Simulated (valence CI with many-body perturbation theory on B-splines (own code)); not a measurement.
E1 transitions of Rn73+

Calculated by configuration interaction combined with many-body perturbation theory (CI+MBPT): three valence electrons over a frozen Dirac-Fock core [Ne], a basis of 11 s, 11 p, 10 d, 8 f, 5 g, 2 h functions for each j, with the one-electron correlation potential Σ1, the two-electron term Σ2, the three-electron term Σ3, Breit, model QED; selected CI, second order for the rest, scaled by the run's own slope (own B-spline code, finite nucleus).

No measured spectrum was set against this ion. As an estimate, large intervals hold to a few tenths of a per cent, small ones and those within an open d or f shell to about a per cent.

Lines 51 to 100 of 580 in falling wavelength, among levels below 4775.9 eV, chosen from the strongest by gf and those to the six lowest levels. Wavelengths and rates use the calculated energies. Electric multipoles are in the length gauge, E1 and E2 with the static RPA response of the core. Weak lines are less certain than strong ones. Lines between different terms over intervals too small for the method are left out, as are lines whose strength nearly cancels. The highest levels of a list are the least certain.

Levels are named by their leading jj configuration (3d3/2^4 stands for four electrons in 3d with j = 3/2), which in mixed levels can hold well under half, so a name can repeat and another be missing. Letters in brackets count levels of one name in rising energy.

```csv
λ vac (nm),Upper,Lower,A (s⁻¹),S (a.u.)
3.993,(3s 3p1/2 3d3/2) J=1/2,(3s 3p1/2 3p3/2) J=3/2 [a],8.00e+09,5.03e-04
3.846,(3s 3p1/2 3d3/2) J=3/2 [b],(3s 3p1/2 3p3/2) J=3/2 [a],1.63e+09,1.83e-04
3.308,(3p3/2 3d5/2^2) J=5/2 [a],(3p3/2^2 3d5/2) J=3/2,1.33e+11,1.43e-02
3.176,(3s 3p3/2 3d5/2) J=3/2 [a],(3s 3p3/2^2) J=3/2,1.74e+11,1.10e-02
3.175,(3p1/2 3d5/2^2) J=9/2,(3s 3d3/2 3d5/2) J=7/2 [a],8.37e+10,1.32e-02
3.155,(3d5/2^3) J=3/2,(3p3/2 3d5/2^2) J=3/2 [b],3.40e+11,2.11e-02
3.149,(3d5/2^3) J=9/2,(3p3/2 3d5/2^2) J=7/2 [b],7.22e+11,1.11e-01
3.143,(3s 3d5/2^2) J=5/2,(3s 3p3/2 3d5/2) J=3/2 [b],1.41e+11,1.30e-02
3.129,(3s 3p1/2 3d5/2) J=5/2 [a],(3s 3p1/2 3p3/2) J=3/2 [b],2.40e+09,2.18e-04
3.116,(3d3/2 3d5/2^2) J=7/2 [a],(3p3/2 3d3/2 3d5/2) J=5/2 [c],2.70e+11,3.23e-02
3.103,(3s 3d5/2^2) J=9/2,(3s 3p3/2 3d5/2) J=7/2 [b],1.66e+11,2.45e-02
3.091,(3d3/2 3d5/2^2) J=5/2 [a],(3p3/2 3d3/2 3d5/2) J=3/2 [c],1.20e+11,1.05e-02
3.084,(3s 3d5/2^2) J=7/2,(3s 3p3/2 3d5/2) J=5/2 [b],7.03e+11,8.14e-02
3.058,(3d3/2 3d5/2^2) J=9/2,(3p3/2 3d3/2 3d5/2) J=7/2 [c],5.85e+11,8.26e-02
3.052,(3d3/2 3d5/2^2) J=7/2 [b],(3p3/2 3d3/2 3d5/2) J=5/2 [d],3.15e+11,3.54e-02
3.050,(3d5/2^3) J=5/2,(3p3/2 3d5/2^2) J=3/2 [b],5.67e+11,4.76e-02
3.032,(3d3/2 3d5/2^2) J=11/2,(3p3/2 3d3/2 3d5/2) J=9/2 [b],7.57e+11,1.25e-01
3.030,(3s 3d5/2^2) J=3/2,(3s 3p3/2 3d5/2) J=5/2 [b],1.68e+11,9.22e-03
3.028,(3s 3d3/2 3d5/2) J=3/2 [b],(3s 3p3/2 3d3/2) J=1/2 [b],1.75e+11,9.59e-03
3.026,(3p3/2 3d5/2^2) J=11/2,(3p3/2^2 3d5/2) J=9/2,3.22e+11,5.28e-02
3.025,(3s 3d3/2 3d5/2) J=7/2 [b],(3s 3p3/2 3d3/2) J=5/2 [b],4.46e+11,4.88e-02
3.024,(3s 3d3/2 3d5/2) J=5/2 [b],(3s 3p3/2 3d3/2) J=5/2 [b],1.48e+11,1.21e-02
3.021,(3d5/2^3) J=3/2,(3p3/2 3d5/2^2) J=5/2 [b],1.82e+11,9.92e-03
3.021,(3d5/2^3) J=3/2,(3p3/2 3d5/2^2) J=3/2 [a],2.59e+11,1.41e-02
3.015,(3p1/2 3d5/2^2) J=7/2,(3p1/2 3p3/2 3d5/2) J=5/2 [b],6.68e+11,7.22e-02
3.013,(3s 3d5/2^2) J=3/2,(3s 3p3/2 3d5/2) J=3/2 [b],2.82e+11,1.52e-02
3.013,(3p1/2 3d5/2^2) J=5/2,(3p1/2 3p3/2 3d5/2) J=3/2 [b],1.89e+11,1.53e-02
3.012,(3p1/2 3d3/2 3d5/2) J=7/2 [a],(3p1/2 3p3/2 3d3/2) J=7/2,8.78e+10,9.47e-03
3.006,(3d3/2 3d5/2^2) J=5/2 [a],(3p3/2 3d3/2 3d5/2) J=3/2 [b],5.18e+11,4.17e-02
3.000,(3p1/2 3d5/2^2) J=3/2,(3p1/2 3p3/2 3d5/2) J=1/2,1.99e+11,1.06e-02
2.999,(3p3/2 3d5/2^2) J=7/2 [b],(3p3/2^2 3d5/2) J=5/2 [b],1.14e+12,1.21e-01
2.993,(3p3/2 3d3/2 3d5/2) J=7/2 [b],(3p3/2^2 3d3/2) J=7/2,2.71e+11,2.86e-02
2.992,(3d3/2 3d5/2^2) J=5/2 [b],(3p3/2 3d3/2 3d5/2) J=3/2 [c],2.94e+11,2.34e-02
2.975,(3d3/2^2 3d5/2) J=5/2 [a],(3p3/2 3d3/2^2) J=5/2,1.74e+11,1.35e-02
2.973,(3p1/2 3p3/2 3d5/2) J=3/2 [a],(3p1/2 3p3/2^2) J=3/2,2.61e+11,1.36e-02
2.973,(3d3/2 3d5/2^2) J=5/2 [a],(3p3/2 3d3/2 3d5/2) J=5/2 [c],1.54e+11,1.20e-02
2.973,(3s 3p1/2 3d5/2) J=3/2,(3s 3p1/2 3p3/2) J=1/2,4.21e+11,2.18e-02
2.960,(3s 3p1/2 3d5/2) J=5/2 [a],(3s 3p1/2 3p3/2) J=5/2,1.75e+10,1.34e-03
2.956,(3p3/2 3d3/2 3d5/2) J=3/2 [a],(3p3/2^2 3d3/2) J=3/2 [a],1.98e+11,1.01e-02
2.954,(3d3/2 3d5/2^2) J=9/2,(3p3/2 3d3/2 3d5/2) J=7/2 [b],7.10e+10,9.03e-03
2.953,(3p3/2 3d3/2 3d5/2) J=5/2 [b],(3p3/2^2 3d3/2) J=3/2 [a],3.44e+11,2.62e-02
2.950,(3s 3d3/2 3d5/2) J=1/2,(3s 3p3/2 3d3/2) J=1/2 [b],4.82e+11,1.22e-02
2.946,(3d3/2 3d5/2^2) J=7/2 [a],(3p3/2 3d3/2 3d5/2) J=5/2 [b],2.28e+11,2.31e-02
2.941,(3p1/2 3d5/2^2) J=9/2,(3p1/2 3p3/2 3d5/2) J=7/2 [b],4.61e+11,5.79e-02
2.940,(3p3/2 3d5/2^2) J=5/2 [b],(3p3/2^2 3d5/2) J=3/2,3.70e+11,2.78e-02
2.937,(3p3/2 3d3/2 3d5/2) J=3/2 [c],(3p3/2^2 3d3/2) J=3/2 [b],3.72e+11,1.86e-02
2.930,(3s 3d3/2 3d5/2) J=5/2 [b],(3s 3p3/2 3d3/2) J=3/2 [b],3.02e+11,2.25e-02
2.926,(3d3/2 3d5/2^2) J=7/2 [b],(3p3/2 3d3/2 3d5/2) J=9/2 [b],1.48e+11,1.47e-02
2.925,(3d5/2^3) J=5/2,(3p3/2 3d5/2^2) J=5/2 [b],6.86e+11,5.08e-02
2.924,(3d3/2^2 3d5/2) J=3/2,(3p3/2 3d3/2^2) J=1/2,1.82e+11,8.99e-03
```

Time and hardware: a run of the calculation behind this took 37 s (wall time) on one thread of AMD EPYC 9B45 (Zen 5). The host was shared, so the time is rough.
